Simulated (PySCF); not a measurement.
Structure problem from calculated spectra and properties.

Formula: C4H9N3Si.

- Rotational structure: rotational constants A, B, C: 3.395, 1.141, 1.097 GHz [GFN2-xTB]
- NMR, other nuclei: isotropic shieldings of nuclei other than C and H, by class: -142 (1 N), -133 (1 N), -3 (1 N), 352 (1 Si) ppm [GIAO PBE0/pcSseg-1]
- 1H NMR: chemical shifts (computed TMS as zero) by class: 7.83 (1 H), 7.69 (1 H), 5.51 (1 H), 0.60 (6 H) ppm [GIAO PBE0/pcSseg-1]
- UV, first state: lowest singlet excitation: 5.54 eV (224 nm, f = 0.005) [TDDFT PBE0/def2-SVPD]
- 13C NMR: chemical shifts (computed TMS as zero) by class: 136.2 (1 C), 133.7 (1 C), -0.4 (2 C) ppm [GIAO PBE0/pcSseg-1]
- Polarisability: 90.3 au [PBE0/def2-SVPD]

The electronic properties come from PySCF, for the isolated species, density fitting. Levels stand in brackets. The structure is a single GFN2-xTB conformer in the gas phase; no vibrational or solvent corrections. NMR values are class means; diastereotopic atoms form classes of their own.

Question: What is the compound? Reason from the data.

Answer: Numbering: `[CH3:1][SiH:2]([CH3:3])[n:4]1[cH:5][cH:6][n:7][n:8]1`. Its formula, C4H9N3Si, gives 3 degrees of unsaturation: 1 ring and 2 π bonds in the structure found (Kekulé form). 4 carbons fall into 3 classes; from least to most shielded: aromatic CH next to a ring nitrogen [C6] (136.2 ppm), aromatic CH next to a ring nitrogen [C5] (133.7 ppm), Si-methyl carbon [C1/C3] (-0.4 ppm, 2 C). Hydrogen classes from least to most shielded: 1 H on an aromatic CH next to a ring nitrogen, C6 (7.83 ppm), 1 H on an aromatic CH next to a ring nitrogen, C5 (7.69 ppm), 1 H on an SiH silicon, Si2 (5.51 ppm), 6 H on 2 Si-methyl carbons, C1/C3 (0.60 ppm, a mean of values up to 1.1 ppm apart in this geometry). The other shieldings belong to: -142 ppm, pyridine-type nitrogen [N8]; -133 ppm, pyridine-type nitrogen [N7]; -3 ppm, pyrrole-type nitrogen [N4]; 352 ppm, SiH silicon [Si2]. By its constants the optimised geometry is an asymmetric top. Structure: `C[SiH](C)n1ccnn1`. Computed isomers that give other values at the same levels: `CCn1cc([SiH3])nn1` (13C chemical shifts (computed TMS as zero) by class: 140.3 (1 C), 136.2 (1 C), 46.0 (1 C), 20.8 (1 C) ppm); `CCn1nncc1[SiH3]` (13C chemical shifts (computed TMS as zero) by class: 148.5 (1 C), 127.0 (1 C), 46.6 (1 C), 20.0 (1 C) ppm); `CCn1ncc([SiH3])n1` (13C chemical shifts (computed TMS as zero) by class: 146.6 (1 C), 140.2 (1 C), 51.4 (1 C), 19.5 (1 C) ppm). The assignments are read from this structure; whether some other isomer fits the data as well wasn't checked.

Conformer computed: `[CH3:1][SiH:2]([CH3:3])[n:4]1[cH:5][cH:6][n:7][n:8]1`: C1–Si2–N4–C5 -123°.

Wall times with 17 atoms in the input: PBE0/pcSseg-1 NMR shielding (4 runs), 22 to 78 s each; TDDFT PBE0/def2-SVPD, 2.4 min. They ran on one thread of Arm Neoverse V1 (where recorded). The times give a sense of scale, and aren't a controlled comparison. Some hosts were shared, so the times are rough.
